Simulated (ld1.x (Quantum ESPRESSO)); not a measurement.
**fermium (Fm): ultrasoft pseudisation with BP86, scalar-relativistic reference atom.**

The input file (ld1.x (Quantum ESPRESSO) 7.5):

```
&input
   title='Fm', zed=100., rel=1, dft='BP', iswitch=3,
   config='[Rn] 5f12 6d0 7s1 7p0',
   nld=4, rlderiv=4.75, eminld=-3.0, emaxld=5.0, deld=0.02
 /
 &inputp
   pseudotype=3, tm=.true., lloc=-1, rcloc=2.20,
   nlcc=.false.,
   which_augfun='PSQ', rmatch_augfun=0.75,
   file_pseudopw='Fm.UPF', file_wfcaegen='ae.wfc', file_wfcncgen='nc.wfc', file_beta='beta', file_chi='chi', file_wfcusgen='us.wfc'
 /
8
7S  1  0   1.00   0.00  2.90  3.20  0.0
7S  1  0   0.00   1.05  2.90  3.20  0.0
7P  2  1   0.00   0.00  3.95  4.25  0.0
7P  2  1   0.00   3.35  3.95  4.25  0.0
6D  3  2   0.00   0.00  3.55  4.40  0.0
6D  3  2   0.00   0.05  3.55  4.40  0.0
5F  4  3  12.00   0.00  0.95  1.05  0.0
5F  4  3   0.00   2.75  0.95  1.05  0.0
 &test
   configts(1)='5f12 6d0 7s1 7p0'
 /
```

Command:

```bash
ld1.x < Fm.in > Fm.out
```

Output (shortened: banner, matrices, multipoles, cross overlaps and the repeated all-electron block are left out):

```
[... start of the log left out ...]
     s(4D/4D) =  1.000000  <r> =   0.3149  <r2> =    0.1139  r(max) =   0.2922
     s(6S/6S) =  1.000000  <r> =   1.2505  <r2> =    1.7496  r(max) =   1.1415
     s(5D/5D) =  1.000000  <r> =   0.7433  <r2> =    0.6275  r(max) =   0.6753
     s(4F/4F) =  1.000000  <r> =   0.3047  <r2> =    0.1078  r(max) =   0.2484
     s(6P/6P) =  1.000000  <r> =   1.6060  <r2> =    2.9165  r(max) =   1.3942
     s(5F/5F) =  1.000000  <r> =   1.1177  <r2> =    1.5615  r(max) =   0.8248
     s(6D/6D) =  1.000000  <r> =   3.0213  <r2> =   10.8919  r(max) =   2.2419
     s(7S/7S) =  1.000000  <r> =   3.4680  <r2> =   13.5080  r(max) =   3.0263
     s(7P/7P) =  1.000000  <r> =   4.8694  <r2> =   26.6949  r(max) =   4.2411

     ------------------------ End of All-electron run ------------------------

     --------------------- Generating US pseudopotential ---------------------

      Generating local potential from pseudized AE potential:
      Matching radius rcloc =   2.2000

      Local pseudo, rcloc= 2.214 Estimated cut-off energy=     4.95 Ry
      Wfc-us  7S rcutus= 3.221  Estimated cut-off energy=     4.40 Ry
      Wfc-us  7S rcutus= 3.221  Estimated cut-off energy=     8.14 Ry
      Wfc-us  7P rcutus= 4.241  Estimated cut-off energy=     4.16 Ry
      Wfc-us  7P rcutus= 4.241  Estimated cut-off energy=     5.80 Ry
      Wfc-us  6D rcutus= 4.348  Estimated cut-off energy=     6.23 Ry
      Wfc-us  6D rcutus= 4.348  Estimated cut-off energy=    11.30 Ry
      Wfc-us  5F rcutus= 1.046  Estimated cut-off energy=   142.22 Ry
      Wfc-us  5F rcutus= 1.046  Estimated cut-off energy=   156.64 Ry

     Q pseudized with Bessel functions
     Expected ecutrho=    1031.4712 due to l1=  3   l2=  3

 %%%%%%%%%%%%%%%%%%%%%%%%%%%%%%%%%%%%%%%%%%%%%%%%%%%%%%%%%%%%%%%%%%%%%%%%%%%%%%
     Error in routine chargeps (1):
     negative rho
 %%%%%%%%%%%%%%%%%%%%%%%%%%%%%%%%%%%%%%%%%%%%%%%%%%%%%%%%%%%%%%%%%%%%%%%%%%%%%%

     stopping ...
```

The run stopped because the spherical valence density built from the smooth waves and the augmentation charge turned negative at some radius.

The run took about 0.22 s on one core of a shared server CPU.
